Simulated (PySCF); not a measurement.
**C 1s core levels and what the atom is bonded to**

Gas-phase molecules, one conformer each, relaxed by PBE0-D3(BJ)/def2-SVP with no frequency check. Core levels by delta-SCF with SCAN, pcX-2 on the ionised atom and pcseg-1 elsewhere, spin-free X2C; energies from the vacuum level.

The core-hole states of N#[C][Mg][OH], N#[C][Ga]([OH])[OH], N#[C][GeH3], N#CB1NBNBN1, N#CN1BNBNB1 are spin-contaminated (⟨S²⟩ 0.83, 0.83, 0.83, 0.82, 0.82 against 0.75 for a pure doublet), so those values and differences from them are less sure.

| structure (SMILES) | C bonded to | mean electronegativity of these (Pauling) | C 1s (eV) |
| --- | --- | --- | --- |
| N#[C][Mg][OH] | 1 Mg + 1 N | 2.17 | 291.08 |
| N#[C][Ga]([OH])[OH] | 1 Ga + 1 N | 2.42 | 292.19 |
| N#[C][GeH3] | 1 Ge + 1 N | 2.52 | 291.97 |
| N#CB1NBNBN1 | 1 B + 1 N | 2.54 | ? |
| N#CN1BNBNB1 | 2 N | 3.04 | 292.87 |

**Question.** Fit a straight line to the complete rows and predict the core level of C in N#CB1NBNBN1, bonded to 1 B + 1 N.

**Answer.** E = 287.268 + 1.876·χ (4 points, rms 0.24 eV, correlation 0.929). At 2.54 this gives 292.03 eV; the calculation itself gave 291.75 eV, so the fit is off by 0.28. One far point carries much of this line.

For scale, for N#CB1NBNBN1: hardware: 1 thread of Intel Xeon Platinum 8488C (x86_64), shared host; wall time 42 s, peak memory 0.68 GiB, launched as `OMP_NUM_THREADS=1 python cluster_run.py task.json out`.
